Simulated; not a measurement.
Mulliken charges of CH3BBrCl (`CB(Cl)Br`) from r2SCAN/def2-TZVPP (PBE0-D4/def2-TZVP geometry).

```tsv
atom	x (Å)	y (Å)	z (Å)	charge (e)
C1	0.057	0.757	0.032	-0.217
B2	0.022	-0.794	0.006	0.155
Cl3	1.080	-1.768	0.994	-0.108
Br4	-1.220	-1.706	-1.137	-0.078
H5	0.820	1.157	0.699	0.077
H6	0.223	1.144	-0.978	0.086
H7	-0.921	1.141	0.339	0.086
```

**Question.** By hand: the dipole of these point charges (1 e Å = 4.8032 D).

**Answer.** Σ q r = (-0.027, 0.322, -0.026) e Å, of length 0.324 e Å = 1.56 D.

**Question.** How does the dipole of the full density compare? (Estimate.)

**Answer.** The program gave: (0.030, 0.303, 0.028) e Å, 1.47 D; the point charges give 1.06 times that, at 14° from its direction.

Point charges leave out the atoms' own dipoles, such as those of lone pairs, and Mulliken's split depends on the basis, so the close match here is no proof of good charges.

Wall times of runs on this molecule (7 atoms): PBE0-D4/def2-TZVPP single point, 4.9 s; PBE0-D4/def2-TZVP relaxation, 39 s; PBE0-D4/def2-TZVP vibrational analysis, 3.1 min. They ran on 2 threads (processor not recorded). The program was a development build.
